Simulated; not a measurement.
Question: The mendelevium ion Md2+ is in [Rn] 5f(5/2: 6, 7/2: 7). Calculated with a radial shooting solver on a logarithmic mesh with Libxc functionals: Dirac Kohn-Sham, BLYP, spin-unpolarised, spherical densities, finite nucleus; Fermi nuclear charge, rms radius of each element as measured or else 0.836 A^(1/3) + 0.57 fm. Sub-shells are occupied by j as written (lower j first in brackets). One electron is removed from 6p1/2, 5f5/2, 5f7/2, 6p3/2 in turn, with full relaxation. Which removal costs least, and what does each cost?

Answer: 5f7/2 26.404 eV; 5f5/2 28.674 eV; 6p3/2 42.754 eV; 6p1/2 59.047 eV. The 5f7/2 electron leaves first.

Time and hardware: 5 timed runs behind this took 0.21 to 0.22 s of wall time each (median 0.21 s), on one thread (processor not recorded).
